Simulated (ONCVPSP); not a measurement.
## Plane-wave convergence, ONCV potential for Am

ONCVPSP 4.0.1 input, shortened (lines: element, Z, core and valence counts, functional; n l f; lmax; l rc ep ncon nbas qcut; lloc lpopt rc5 dvloc0; l nproj debl; icmod fcfact rcfact), PBEsol, scalar-relativistic:

```
  Am 95.00   13    5  -116133      upf
    1    0    2.00
    2    0    2.00
    2    1    6.00
    3    0    2.00
    3    1    6.00
    3    2   10.00
    4    0    2.00
    4    1    6.00
    4    2   10.00
    4    3   14.00
    5    0    2.00
    5    1    6.00
    5    2   10.00
    5    3    7.00
    6    0    2.00
    6    1    6.00
    7    0    1.75
    7    1    0.25
    3
    0    2.05    0.00    4    9    5.70
    1    3.35    0.00    4    9    5.10
    2    2.60    0.40    3    8    3.30
    3    1.50    0.00    5   10   11.40
    4    5    1.30    1.00
    0    2    2.00
    1    2    1.40
    2    1    0.90
    3    2    4.00
    0    0.00    0.00
```

In the d channel the program set the typed energies aside and used 0.050 Ha.

Q: For each optimised wave give the share of its norm inside rc, the residual kinetic energy above qcut (Ha) and the cutoffs (Ha) for errors of 10, 1, 0.1 and 0.01 mHa per electron.

A:

```csv
wave,norm inside rc,residual KE,10 mHa,1 mHa,0.1 mHa,0.01 mHa
6s,0.922,1.3e-05,9.6,12.4,14.3,18.0
7s,0.049,6.9e-06,7.4,11.1,13.6,16.5
6p,0.984,3.9e-10,4.5,6.0,7.4,8.7
7p,0.068,1.5e-09,2.6,4.2,5.5,6.6
d projector 1,0.060,7.5e-05,2.4,3.9,5.4,13.0
5f,0.684,8.4e-06,43.9,52.1,58.4,65.1
f projector 2,0.114,4.4e-05,45.9,55.2,62.5,110.3
```

The occupied waves need 52 Ha and 58 Ha for 1 and 0.1 mHa. Note: ghosts flagged at negative energy: s at -73.9 eV; GHOST(+) flagged for p at 25.0 eV. A true bound ghost makes a file unfit for plane-wave use. 1 of 4 tests not solved or not reliable.

The ONCVPSP run behind this took 6.7 s (wall time) on one thread (processor not recorded).
